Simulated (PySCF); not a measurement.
C3H9Al (SMILES [CH3][Al]([CH3])[CH3]), singlet, at a GFN2-xTB geometry (such geometries of metal compounds can be far from the true shape).

Here is a job for PySCF.
```python
from pyscf import gto, scf, cc

mol = gto.Mole()
mol.atom = '''
    Al    0.01377557    0.00536366    0.00111920
    C    -1.36712124   -1.42328928   -0.17712821
    H    -1.44959113   -1.80169766   -1.20166716
    H    -2.36933356   -1.07452599    0.09435791
    H    -1.15117922   -2.28740004    0.46050578
    C    -0.16027256    1.69622682   -1.04309429
    H     0.69676512    1.87264152   -1.70193712
    H    -0.23101461    2.58097547   -0.40129179
    H    -1.05181885    1.69770984   -1.67955486
    C     1.56875030   -0.25747259    1.22286490
    H     2.24081454    0.60750024    1.22724421
    H     2.17645426   -1.12614197    0.94751257
    H     1.26311707   -0.42359105    2.26146089
'''
mol.basis = 'sto-3g'
mol.verbose = 3
mol.build()

mf = scf.RHF(mol)
mf.kernel()

mycc = cc.CCSD(mf, frozen=8)
mycc.kernel()
et = mycc.ccsd_t()
print('E(CCSD(T)) = %.10f' % (mycc.e_tot + et))
```

Question: What is the computed coupled-cluster correlation energy (without the perturbative part) (CCSD(T)/STO-3G (PySCF))?

Answer: -0.2483 Eh

Question: What is the computed nuclear repulsion energy (CCSD(T)/STO-3G)?

Answer: 148.9812 Eh

Question: What is the computed MP2 correlation energy (CCSD(T)/STO-3G)?

Answer: -0.1862 Eh

Question: What SCF-reference HOMO energy does CCSD(T)/STO-3G give?

Answer: -8.67 eV

Question: Give the total energy at the level CCSD(T)/STO-3G.

Answer: -356.7740 Eh

Question: What is the computed SCF-reference dipole moment (CCSD(T)/STO-3G)?

Answer: 0.00 D
